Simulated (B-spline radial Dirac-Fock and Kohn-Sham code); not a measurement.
Satellites and hypersatellites of the K lines of Bh⁶⁺

System: bohrium as Bh⁶⁺, configuration [Rn] 5f14 6d1 (predicted ground configuration).

These are calculated numbers from a radial finite-basis atomic code; the model is relaxed Dirac-Fock hole states (ΔSCF) with Breit and QED corrections and a finite nucleus. Each two-hole energy is an average over J within one jj subconfiguration, not an observable level; in light atoms, where LS coupling holds, the j-resolved values are not observed lines, and for a K spectator the Kα1 hypersatellite is nearly forbidden. The model has no electron correlation.

Lines without a spectator: Kα2 (K-L2) 136103.3 eV, Kα1 (K-L3) 144385.9 eV, Kβ3 (K-M2) 160312.5 eV, Kβ1 (K-M3) 162308.0 eV. Shifts in eV with one spectator hole (a dash: not computed, or left out as unreliable):

```tsv
spectator hole	Kα2	Kα1	Kβ3	Kβ1
K (1s)	+1883.3	+2232.8	+2509.7	+2595.0
L2 (2p1/2)	+296.1	+467.9	–	+733.8
L3 (2p3/2)	+118.4	+167.4	+362.2	–
M2 (3p1/2)	–	+85.3	+129.0	+157.3
M3 (3p3/2)	+22.09	–	+72.0	+79.9
M4 (3d3/2)	+4.83	+4.98	–	–
M5 (3d5/2)	-1.57	+5.87	–	–
```

Run: 41 s of CPU time on 1 thread of Intel(R) Xeon(R) 6975P-C (shared host), peak memory 0.64 GiB.
